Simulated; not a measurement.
Values are calculated unless marked as measured or tabulated.
Ca2+, 18 electrons, occupied as [He] 2s2 2p5.5 3s2 3p6 3d0.5 (fractional occupations, a model configuration). Level of theory: non-relativistic Kohn-Sham, HCTH/407, spin-polarised, spherical densities, point nucleus; open shells are filled with parallel spins first (a radial shooting solver on a logarithmic mesh with Libxc functionals).

Unscreened Slater integrals over Kohn-Sham orbitals (hartree). They are taken over the spin-up orbitals.

\begin{tabular}{lr}
integral & value \\ \hline
F0(3d,3d) & 0.58706 \\
F2(3d,3d) & 0.27204 \\
F4(3d,3d) & 0.16937 \\
F0(3d,3p) & 0.65469 \\
F2(3d,3p) & 0.30892 \\
G1(3d,3p) & 0.38598 \\
G3(3d,3p) & 0.23210 \\
F0(3d,3s) & 0.67337 \\
G2(3d,3s) & 0.29082 \\
F0(3d,2p) & 0.82371 \\
F2(3d,2p) & 0.13221 \\
G1(3d,2p) & 0.088453 \\
G3(3d,2p) & 0.049965 \\
F0(3p,3p) & 0.74601 \\
F2(3p,3p) & 0.37627 \\
F0(3p,3s) & 0.77084 \\
G1(3p,3s) & 0.51398 \\
F0(3p,2p) & 1.0130 \\
F2(3p,2p) & 0.19092 \\
G0(3p,2p) & 0.074380 \\
G2(3p,2p) & 0.076786 \\
F0(3s,3s) & 0.79844 \\
F0(3s,2p) & 1.0606 \\
G1(3s,2p) & 0.083790 \\
F0(2p,2p) & 2.8280 \\
F2(2p,2p) & 1.3268 \\
\end{tabular}

Derived for the open shells (J is the average intra-shell exchange parameter used in DFT+U). 2p: J = F2/5 = 0.2654 hartree. 3d: Racah B = F2/49 - 5 F4/441 = 0.003631 hartree, C = 35 F4/441 = 0.01344 hartree, C/B = 3.70, F4/F2 = 0.623, J = (F2 + F4)/14 = 0.03153 hartree.

Time and hardware: the run behind this needed 0.11 s of wall time on one thread of Arm Neoverse V2. The host was shared, so the time is rough.
